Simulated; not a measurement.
Ce, 58 electrons, occupied as [Xe] 4f1 5d1 6s2.

All-electron calculation, scalar-relativistic Kohn-Sham, PBE, spin-unpolarised, spherical densities, finite nucleus; Fermi nuclear charge, rms radius 4.8771 fm. Program: a radial shooting solver on a logarithmic mesh with Libxc functionals.

Energy parts (eV):
| part | energy |
|---|---|
| total | -241093.91 |
| kinetic | 255513.12 |
| electron-nucleus | -583980.57 |
| Hartree | 93065.84 |
| exchange-correlation | -5692.30 |

Orbitals (lengths in bohr, moments of r in powers of bohr; <r^-3> diverges for s and p1/2; r(max) is where P^2 peaks; r(90%) holds 90 % of the orbital's charge):
| orbital | occ. | eigenvalue (eV) | r(90%) | r(max) | <r^-3> | <1/r> |
|---|---|---|---|---|---|---|
| 1s | 2 | -40266.48 | 0.0443 | 0.01574 | - | 63.34 |
| 2s | 2 | -6447.405 | 0.163 | 0.08907 | - | 14.60 |
| 2p | 6 | -5774.618 | 0.150 | 0.07168 | 7972 | 13.83 |
| 3s | 2 | -1388.357 | 0.409 | 0.2546 | - | 5.300 |
| 3p | 6 | -1174.349 | 0.414 | 0.2492 | 1596 | 5.018 |
| 3d | 10 | -870.2783 | 0.396 | 0.2052 | 218.7 | 4.760 |
| 4s | 2 | -280.9262 | 0.915 | 0.5931 | - | 2.211 |
| 4p | 6 | -211.0628 | 0.981 | 0.6191 | 343.6 | 2.039 |
| 4d | 10 | -110.4869 | 1.12 | 0.6522 | 38.69 | 1.778 |
| 4f | 1 | -5.3827 | 1.91 | 0.7081 | 4.237 | 1.208 |
| 5s | 2 | -40.5859 | 2.18 | 1.372 | - | 0.8720 |
| 5p | 6 | -23.2261 | 2.57 | 1.545 | 49.90 | 0.7432 |
| 5d | 1 | -3.0595 | 4.74 | 2.159 | 2.396 | 0.4489 |
| 6s | 2 | -3.7446 | 6.38 | 3.745 | - | 0.2889 |

The highest occupied level is 5d at -3.060 eV. Summed over all electrons, <r^2> = 93.22 bohr^2, which gives a Langevin (diamagnetic) susceptibility term of -73.8 x 10^-6 cm^3/mol. The density falls to 0.001 e/bohr^3 at r = 5.44 bohr. The electron density at the nucleus is 3.977e+05 e/bohr^3 (large components only).

The calculation behind this took 0.11 s of wall time on one thread (processor not recorded).
